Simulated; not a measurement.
```yaml
crystal:
  periodic: [false, false, false]
  atoms:
    - {symbol: Ni, position_ang: [-0.061516, 0.171259, -1.071912]}
    - {symbol: O, position_ang: [0.056099, 0.229619, 1.025525]}
    - {symbol: S, position_ang: [0.251869, -0.911151, 2.075533]}
    - {symbol: C, position_ang: [-1.179049, -0.793274, 3.167357]}
    - {symbol: C, position_ang: [1.516970, -0.290198, 3.199826]}
    - {symbol: H, position_ang: [-1.040897, -1.491078, 4.007377]}
    - {symbol: H, position_ang: [-1.271651, 0.243328, 3.524526]}
    - {symbol: H, position_ang: [-2.063553, -1.092864, 2.588493]}
    - {symbol: H, position_ang: [1.226918, 0.714505, 3.541911]}
    - {symbol: H, position_ang: [2.468242, -0.260046, 2.650929]}
    - {symbol: H, position_ang: [1.607775, -0.987677, 4.046519]}
    - {symbol: N, position_ang: [-0.219126, 0.310797, -3.196416]}
    - {symbol: H, position_ang: [0.532687, -0.146263, -3.722496]}
    - {symbol: H, position_ang: [-0.217523, 1.275884, -3.541826]}
    - {symbol: H, position_ang: [-1.079816, -0.093827, -3.579114]}
    - {symbol: N, position_ang: [2.064876, -0.058666, -1.118499]}
    - {symbol: H, position_ang: [2.573531, 0.464679, -1.838416]}
    - {symbol: H, position_ang: [2.439757, -1.010292, -1.183022]}
    - {symbol: H, position_ang: [2.418189, 0.302956, -0.227694]}
    - {symbol: N, position_ang: [-2.153918, 0.499874, -0.799274]}
    - {symbol: H, position_ang: [-2.246953, 0.805187, 0.174603]}
    - {symbol: H, position_ang: [-2.795154, -0.293783, -0.891303]}
    - {symbol: H, position_ang: [-2.588515, 1.240857, -1.358135]}
    - {symbol: N, position_ang: [0.226580, 2.273425, -0.807189]}
    - {symbol: H, position_ang: [-0.516525, 2.913710, -1.102561]}
    - {symbol: H, position_ang: [1.086189, 2.697510, -1.168755]}
    - {symbol: H, position_ang: [0.281631, 2.372418, 0.212376]}
    - {symbol: N, position_ang: [-0.300597, -1.956964, -1.143916]}
    - {symbol: H, position_ang: [-1.264677, -2.292788, -1.236718]}
    - {symbol: H, position_ang: [0.053559, -2.431600, -0.305931]}
    - {symbol: H, position_ang: [0.194579, -2.405555, -1.921790]}
basis:
  gaussian: {orbitals: def2-SVPD, final_grid: {core_spheres: 8, valence_spheres: 7, degree: 23}}
total_charge: 2
magnetization: {spin_polarized: true, initial_magnetization: 2}
hamiltonian: {xc: {name: revPBE0}, dispersion: d3bjatm}
scf: {lower_state_search: off}
output: {forces: true}
```

```sh
$ dft run in.yaml --threads 2 --pin off --events-out ev --progress --plain --max-ram 22528MiB --backend cuda --devices 0, --max-vram 18GiB
```

Output, abridged:

```
Functional definition: revPBE0
3468 factors; their error is unknown
mean field evaluation 1: about -63676.4634 eV, gradient 1.4e2 eV
mean field evaluation 2: about -62057.8881 eV, gradient 4.9e2 eV
mean field evaluation 4: about -62934.3924 eV, gradient 2.9e2 eV
mean field evaluation 8: about -63747.7382 eV, gradient 4.6e1 eV
mean field evaluation 16: about -63755.5624 eV, gradient 3.7e-1 eV
mean field evaluation 32: about -63755.7496 eV, gradient 1.3e-3 eV
mean field -63755.74961241 eV, -2342.9805830569 hartree, gradient 6.0e-6 eV, S^2 2.003790; 0 other end points of the search recorded, 0 dependent functions left out
reference -63755.74968809 eV, -2342.9805858379 hartree; 60, 58 occupied and 332, 334 virtual orbitals, 3468 factors
Total energy: -63757.48842639 eV, -2343.0444832919 hartree
Atom 0 at    -0.061516     0.171259    -1.071912 Å, force    -0.005588    -0.046991    -0.165910 eV/Å
Atom 1 at     0.056099     0.229619     1.025525 Å, force     0.011715    -0.015362     0.340835 eV/Å
Atom 2 at     0.251869    -0.911151     2.075533 Å, force    -0.022550     0.027754     0.152946 eV/Å
Atom 3 at    -1.179049    -0.793274     3.167357 Å, force    -0.011423     0.025318    -0.059992 eV/Å
Atom 4 at     1.516970    -0.290198     3.199826 Å, force     0.028396     0.019944    -0.044917 eV/Å
Atom 5 at    -1.040897    -1.491078     4.007377 Å, force     0.022736     0.043439    -0.057154 eV/Å
Atom 6 at    -1.271651     0.243328     3.524526 Å, force     0.003441    -0.081707    -0.021892 eV/Å
Atom 7 at    -2.063553    -1.092864     2.588493 Å, force     0.052887     0.014434     0.040302 eV/Å
Atom 8 at     1.226918     0.714505     3.541911 Å, force     0.021155    -0.079439    -0.018744 eV/Å
Atom 9 at     2.468242    -0.260046     2.650929 Å, force    -0.061243    -0.005180     0.035680 eV/Å
Atom 10 at     1.607775    -0.987677     4.046519 Å, force    -0.039886     0.037124    -0.064491 eV/Å
Atom 11 at    -0.219126     0.310797    -3.196416 Å, force    -0.037225     0.047583    -0.528132 eV/Å
Atom 12 at     0.532687    -0.146263    -3.722496 Å, force    -0.129033     0.077123     0.152345 eV/Å
Atom 13 at    -0.217523     1.275884    -3.541826 Å, force     0.006404    -0.185357     0.131488 eV/Å
Atom 14 at    -1.079816    -0.093827    -3.579114 Å, force     0.150878     0.062109     0.125739 eV/Å
Atom 15 at     2.064876    -0.058666    -1.118499 Å, force     0.548733    -0.035999     0.008388 eV/Å
Atom 16 at     2.573531     0.464679    -1.838416 Å, force    -0.158141    -0.094036     0.126151 eV/Å
Atom 17 at     2.439757    -1.010292    -1.183022 Å, force    -0.146316     0.199097     0.014918 eV/Å
Atom 18 at     2.418189     0.302956    -0.227694 Å, force    -0.102236    -0.071334    -0.170256 eV/Å
Atom 19 at    -2.153918     0.499874    -0.799274 Å, force    -0.537160     0.094802     0.109680 eV/Å
Atom 20 at    -2.246953     0.805187     0.174603 Å, force     0.056151    -0.071751    -0.192756 eV/Å
Atom 21 at    -2.795154    -0.293783    -0.891303 Å, force     0.197953     0.145171     0.011379 eV/Å
Atom 22 at    -2.588515     1.240857    -1.358135 Å, force     0.137808    -0.144219     0.081489 eV/Å
Atom 23 at     0.226580     2.273425    -0.807189 Å, force     0.070775     0.502497     0.119759 eV/Å
Atom 24 at    -0.516525     2.913710    -1.102561 Å, force     0.128427    -0.178772     0.048845 eV/Å
Atom 25 at     1.086189     2.697510    -1.168755 Å, force    -0.167051    -0.144288     0.061936 eV/Å
Atom 26 at     0.281631     2.372418     0.212376 Å, force    -0.009733    -0.024080    -0.223810 eV/Å
Atom 27 at    -0.300597    -1.956964    -1.143916 Å, force    -0.062372    -0.548678    -0.023503 eV/Å
Atom 28 at    -1.264677    -2.292788    -1.236718 Å, force     0.214681     0.132915     0.023041 eV/Å
Atom 29 at     0.053559    -2.431600    -0.305931 Å, force    -0.075274     0.160193    -0.158121 eV/Å
Atom 30 at     0.194579    -2.405555    -1.921790 Å, force    -0.086910     0.137689     0.144755 eV/Å
Dipole moment:    -0.046024     0.021034    -0.662856 e Å
Checks for a lower state left out: stability, starts, cluster_reference, orbital_swaps, neighbouring_geometries, increment
```

Hardware: 2 threads of AMD EPYC 7R13 on a shared host and a share (18 GiB) of an NVIDIA H100 80GB HBM3. Wall time 6 s, peak host memory 1.4 GiB.

The dipole of an ion depends on the origin.
